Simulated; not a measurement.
Polarisability of neutral seaborgium, [Rn] 5f14 6d4 7s2, at imaginary frequency. Method: scalar-relativistic Kohn-Sham, LDA (Slater exchange, Perdew-Wang correlation), spin-polarised, spherical densities, finite nucleus; open shells are filled with parallel spins first (spin-orbit coupling, left out, can overturn this in heavy ions); Fermi nuclear charge, rms radius 5.97 fm (estimated from 0.836 A^(1/3) + 0.57 fm); computed with a radial shooting solver on a logarithmic mesh with Libxc functionals. Response by self-consistent Sternheimer equations with the Hartree and adiabatic LDA kernel, the relativistic mass of each level held fixed and spin-orbit coupling left out.

| w (hartree) | alpha1(iw) (bohr^3) |
|---|---|
| 0.00266 | 61.47 |
| 0.0143 | 61.19 |
| 0.0360 | 59.71 |
| 0.0697 | 55.69 |
| 0.118 | 48.53 |
| 0.186 | 39.16 |
| 0.280 | 29.30 |
| 0.413 | 20.55 |
| 0.605 | 13.68 |
| 0.892 | 8.699 |
| 1.35 | 5.269 |
| 2.12 | 2.973 |
| 3.59 | 1.485 |
| 6.94 | 0.5799 |
| 17.5 | 0.1308 |

Static values: alpha1 = 61.48 bohr^3 (9.111 angstrom^3; uncoupled 127.5). C6 = 793.7, triple-dipole C9 = 33030 atomic units. One-pole (London) frequency 4 C6 / (3 alpha1^2) = 0.280 hartree, against 0.166 for minus the highest occupied eigenvalue. Recommended static value: 40 bohr^3 (Schwerdtfeger and Nagle, 2023 table).

The run behind this needed 2.2 s (wall time) on one thread (processor not recorded).
